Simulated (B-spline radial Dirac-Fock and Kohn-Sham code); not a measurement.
The computed values come from a radial B-spline solver: Dirac-Hartree-Slater photoionisation with all multipoles and Dirac-Fock thresholds. Kinetic energies are from the vacuum level. Open shells are spread statistically over j, without multiplet splitting. Without correlation, outer binding energies are uncertain by a few eV, most for open f shells.

Question: A free atom or ion in its tabulated ground configuration is ionised with Cu Kα (8047.8 eV) photons and gives these photoelectron lines. Identify it and assign the lines.

```csv
kinetic energy (eV),relative cross section
1623.8,59.3
2348.0,78.0
2689.6,100.0
5538.6,5.3
5764.2,6.9
6295.0,17.0
6644.5,16.0
6735.1,20.5
7196.1,5.9
7221.4,7.0
7382.0,1.6
7480.0,2.1
7622.0,4.6
7766.1,3.6
7787.1,4.6
7925.3,0.42
7953.1,0.84
7953.8,0.96
7957.4,1.1
7989.6,0.046
7991.5,0.057
```

Answer: Sg⁵⁺, [Rn] 5f14 6d1. Binding energies are hν less the kinetic energy: 3p3/2 6424.0 eV, 3d3/2 5699.8 eV, 3d5/2 5358.2 eV, 4s 2509.2 eV, 4p1/2 2283.6 eV, 4p3/2 1752.8 eV, 4d3/2 1403.3 eV, 4d5/2 1312.7 eV, 4f5/2 851.7 eV, 4f7/2 826.4 eV, 5s 665.8 eV, 5p1/2 567.8 eV, 5p3/2 425.8 eV, 5d3/2 281.7 eV, 5d5/2 260.7 eV, 6p1/2 122.5 eV, 6p3/2 94.72 eV, 5f5/2 93.97 eV, 5f7/2 90.36 eV, 6d3/2 58.17 eV, 6d5/2 56.32 eV.

Question: A free atom or ion in its tabulated ground configuration is ionised with 6320 eV photons and gives these photoelectron lines. Identify it and assign the lines.

```csv
kinetic energy (eV),relative cross section
3852.9,42.8
4078.8,54.9
4301.6,100.0
4681.2,58.9
4728.7,79.7
5764.8,11.2
5857.0,12.4
5907.6,21.9
6059.9,10.8
6069.1,14.5
6205.3,2.0
6234.8,1.9
6242.2,3.2
6254.3,0.77
6255.9,0.95
```

Answer: Yb⁴⁺, [Xe] 4f12. Binding energies are hν less the kinetic energy: 3s 2467.1 eV, 3p1/2 2241.2 eV, 3p3/2 2018.4 eV, 3d3/2 1638.8 eV, 3d5/2 1591.3 eV, 4s 555.2 eV, 4p1/2 463.0 eV, 4p3/2 412.4 eV, 4d3/2 260.1 eV, 4d5/2 250.9 eV, 5s 114.7 eV, 5p1/2 85.18 eV, 5p3/2 77.83 eV, 4f5/2 65.67 eV, 4f7/2 64.09 eV.

Question: A free atom or ion in its tabulated ground configuration is ionised with 800 eV photons and gives these photoelectron lines. Identify it and assign the lines.

```
kinetic energy (eV)  relative cross section
              465.1                    22.1
              528.2                    24.1
              547.2                    54.6
              652.8                    67.9
              656.0                   100.0
              727.0                     4.6
              746.9                     4.3
              749.9                     9.2
              764.9                     1.9
              765.1                     2.5
```

Answer: Ce³⁺, [Xe] 4f1. Binding energies are hν less the kinetic energy: 4s 334.9 eV, 4p1/2 271.8 eV, 4p3/2 252.8 eV, 4d3/2 147.2 eV, 4d5/2 144.0 eV, 5s 72.97 eV, 5p1/2 53.07 eV, 5p3/2 50.11 eV, 4f5/2 35.14 eV, 4f7/2 34.86 eV.

One of the runs behind this took 3.9 s (wall time) on one thread of Intel Xeon 6975P-C (Granite Rapids). The host was shared with other jobs.
